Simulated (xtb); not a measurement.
xtb input (GFN2-xTB):

```bash
xtb mol.xyz --gfn 2 --ohess tight --chrg -1 --uhf 0
```
mol.xyz:
```
5

B      0.19474884    -0.01611426     1.09438604
B      0.22469158     0.03027261    -0.57092231
H     -0.85180755    -0.00985148     1.70561450
H      0.17983416     1.01279801    -1.14789979
H      0.24155850    -1.00656668    -1.16255037
```

End of the output:

```
optimized geometry written to: xtbopt.xyz

           -------------------------------------------------
          | TOTAL ENERGY               -4.039686253252 Eh   |
          | TOTAL ENTHALPY             -4.010797522012 Eh   |
          | TOTAL FREE ENERGY          -4.037094396538 Eh   |
          | GRADIENT NORM               0.000110486922 Eh/α |
          | HOMO-LUMO GAP               1.604340830803 eV   |
           -------------------------------------------------

------------------------------------------------------------------------
------------------------------------------------------------------------
 total:
 SCF:
 ANC optimizer:
 analytical hessian:
```
